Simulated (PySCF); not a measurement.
Ga(H)2(Me)(OH2) (CH7GaO), SMILES O.[CH3][GaH2] (of its parts, which are bonded in the computed structure), neutral, multiplicity 1. Atoms are numbered in the order given.

```xyz
10

Ga     0.4567     0.1237     0.0000
H      1.1959    -0.2500     1.3528
H      1.1959    -0.2500    -1.3528
C     -0.9266     1.5308     0.0000
H     -1.5683     1.4709    -0.8937
H     -1.5683     1.4709     0.8937
H     -0.4542     2.5279     0.0000
O     -0.7853    -1.6915     0.0000
H     -0.5590    -2.2295    -0.7710
H     -0.5590    -2.2295     0.7710
```

Geometry: ωB97X-D3(BJ)/def2-SVP.

Computed with PBE/pcSseg-1 (PySCF).

GIAO shieldings, no solvent; atoms alike by connectivity are averaged. δ = σ(ref) − σ: ¹H against TMS (σ = 31.49 ppm); ¹³C against TMS (σ = 182.0 ppm); ¹⁷O against H2O (σ = 334.3 ppm), references at their B3LYP-D3(BJ)/def2-TZVP geometries, non-relativistic.

```
atoms       nucleus  count     δ (ppm)
----------  -------  -----  ----------
H2, H3           ¹H      2  (withheld)
H9, H10          ¹H      2        2.13
H5, H6, H7       ¹H      3  (withheld)
C4              ¹³C      1        -2.3
O8              ¹⁷O      1        15.1
```

Problem. What belongs in the gaps? (The exact figures need the calculation; the answer reports its results.)

Solution. 
- H5, H6, H7, δ (ppm): 0.32
- H2, H3, δ (ppm): 5.55
